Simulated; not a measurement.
Harmonic frequencies (cm⁻¹) at PBE0-D4/def2-TZVP from the program: 26, 52, 89, 151, 276, 309, 344, 409, 552, 583, 595, 674, 736, 750, 823, 864, 930, 1435, 1947, 1955, 2198, 2203, 2298, 3663.

Each molecule was computed in one conformer, which needn't be the lowest.

Problem. Which molecule is it?
A. `NCOC=O`
B. `[CH3][SnH]1[AlH][SiH2]1`
C. `O[SiH2][AlH2]`
D. `N=C=N[SiH2][GaH2]`

Solution. D.

Wall-clock times of runs on species here: PBE0-D4/def2-TZVP vibrational analysis (4 runs), 99 s to 2.5 min each. They ran on 2 to 4 threads of various AMD EPYC and Arm Neoverse processors (where recorded), plus one NVIDIA H100 GPU for one of the runs. Some shared hosts and GPUs; development build.
